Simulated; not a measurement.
input.yaml

```yaml
crystal:
  periodic: [false, false, false]
  atoms:
    - { symbol: Sn, position_ang: [0.327951, 0.0, 0.072689] }
    - { symbol: Cl, position_ang: [0.722893, 0.0, 2.396138] }
    - { symbol: H, position_ang: [1.858376, 0.0, -0.67431] }
    - { symbol: H, position_ang: [-0.55831, 1.415266, -0.263058] }
    - { symbol: H, position_ang: [-0.55831, -1.415266, -0.263058] }
basis:
  gaussian: { orbitals: def2-SVP }
hamiltonian:
  xc: cam_b3lyp
  dispersion: d4
neb:
  order_check: false
  images: 5
  f_tol: 0.03
  max_iterations: 60
  optimiser: fire
  climbing: true
  final_atoms:
    - { symbol: Sn, position_ang: [-0.20057941, 0.0, -0.92294885] }
    - { symbol: Cl, position_ang: [1.54731655, 0.0, 1.49623956] }
    - { symbol: H, position_ang: [2.67164396, 0.0, 0.86322563] }
    - { symbol: H, position_ang: [-1.11289055, 1.269399, -0.08405767] }
    - { symbol: H, position_ang: [-1.11289055, -1.269399, -0.08405767] }
  initial_path:
    images:
      - { positions_ang: [[0.327951, 0.0, 0.072689], [0.722893, 0.0, 2.396138], [1.858376, 0.0, -0.67431], [-0.55831, 1.415266, -0.263058], [-0.55831, -1.415266, -0.263058]] }
      - { positions_ang: [[0.21884946, 0.0, 0.04815571], [0.98540745, 0.0, 2.30677071], [1.8776746, 0.0, -0.34751918], [-0.64466576, 1.41677733, -0.36950312], [-0.64466576, -1.41677733, -0.36950312]] }
      - { positions_ang: [[0.10974793, 0.0, 0.02362242], [1.2479219, 0.0, 2.21740342], [1.8969732, 0.0, -0.02072835], [-0.73102151, 1.41828867, -0.47594825], [-0.73102151, -1.41828867, -0.47594825]] }
      - { positions_ang: [[0.00064639, 0.0, -0.00091087], [1.51043635, 0.0, 2.12803613], [1.91627181, 0.0, 0.30606247], [-0.81737727, 1.4198, -0.58239337], [-0.81737727, -1.4198, -0.58239337]] }
      - { positions_ang: [[-0.06642888, 0.0, -0.30825686], [1.52272975, 0.0, 1.91743728], [2.16806252, 0.0, 0.49178352], [-0.9158817, 1.36966633, -0.41628147], [-0.9158817, -1.36966633, -0.41628147]] }
      - { positions_ang: [[-0.13350415, 0.0, -0.61560286], [1.53502315, 0.0, 1.70683842], [2.41985324, 0.0, 0.67750458], [-1.01438612, 1.31953267, -0.25016957], [-1.01438612, -1.31953267, -0.25016957]] }
      - { positions_ang: [[-0.20057941, 0.0, -0.92294885], [1.54731655, 0.0, 1.49623956], [2.67164396, 0.0, 0.86322563], [-1.11289055, 1.269399, -0.08405767], [-1.11289055, -1.269399, -0.08405767]] }
```

Command:

```bash
$ dft run input.yaml --threads 1 --pin off --max-ram 2048MiB --backend cpu --events-out ev --progress --plain --runs-dir out
```

Hardware: 1 thread of Arm Neoverse V2, with other jobs on the host.

Roughly how long does this run take, and how much memory?

5.8 min, with a peak of 0.13 GiB, for 38 band iterations.
